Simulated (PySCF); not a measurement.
Electron correlation in Bh⁹⁵⁺ (bohrium, charge +95)

[Ne] 3s2, closed-shell 1S. Computed with PySCF 2.14 in an uncontracted even-tempered set (16 s from 41 bohr⁻², ratio 2.5; 13 p from 54 bohr⁻², ratio 2.5; 4 d from 190 bohr⁻², ratio 2.7; 4 f from 290 bohr⁻², ratio 2.7), with the spin-free X2C one-electron Hamiltonian (Gaussian nucleus). Frozen: 1s2; 10 electrons correlated; the 18 highest virtual orbitals of each spin left out.

| level | correlation energy (mhartree) |
| --- | --- |
| CCSD | -529.10 |
| (T) | -0.09 |
| CCSD(T) | -529.19 |

Diagnostics: T1 = 3.3e-05, D1 = 0.0001, largest double amplitude 0.011.

Cost of the coupled-cluster step: roughly 6 core-seconds, for 10 correlated electrons.

Iterations:

```
CC2 = 0
CCSD nocc = 5, nmo = 84
frozen orbitals [0, 85, 86, 87, 88, 89, 90, 91, 92, 93, 94, 95, 96, 97, 98, 99, 100, 101, 102]
max_cycle = 100
direct = 0
conv_tol = 1e-08
conv_tol_normt = 1e-06
diis_space = 8
diis_start_cycle = 0
Init t2, MP2 energy = -27358.3612425425  E_corr(MP2) -0.526484424914338
Init E_corr(CCSD) = -0.526484424914342
cycle = 1  E_corr(CCSD) = -0.528899092790622  dE = -0.00241466788  norm(t1,t2) = 0.000971561
cycle = 2  E_corr(CCSD) = -0.529085998940555  dE = -0.00018690615  norm(t1,t2) = 6.94221e-05
cycle = 3  E_corr(CCSD) = -0.529098587446414  dE = -1.25885059e-05  norm(t1,t2) = 5.12116e-06
cycle = 4  E_corr(CCSD) = -0.529098575976193  dE = 1.14702212e-08  norm(t1,t2) = 1.87908e-08
cycle = 5  E_corr(CCSD) = -0.529098575759335  dE = 2.16857532e-10  norm(t1,t2) = 8.07274e-11
CCSD converged
E(CCSD) = -27358.36385669336  E_corr = -0.5290985757593353
CCSD(T) correction = -8.8939788618023e-05
```

At this charge the one-electron X2C treatment keeps the bare 1/r₁₂, with no two-electron picture change or Breit term. The effect here is smaller than on the frozen 1s shell; and a scalar Hamiltonian misses the large spin-orbit splitting of the p shells, which matters for ns² → np² pairs.
